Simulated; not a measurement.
Input:
A basis named .json is the Basis Set Exchange file of that set.

Input:
```yaml
crystal:
  periodic: [false, false, false]
  atoms:
    - {symbol: F, position_ang: [-0.00000000, -0.00000000, -1.19889826]}
    - {symbol: B, position_ang: [0.00000000, 0.00000000, 0.08714772]}
    - {symbol: O, position_ang: [0.00000000, 0.00000000, 1.29429322]}
basis:
  gaussian:
    orbitals: def2-QZVPP.json
hamiltonian:
  xc: {name: PBE0}
```

Task: What final total energy does it print?

Result: -199.89052 Eh (PBE0/def2-QZVPP). The basis has 171 functions.
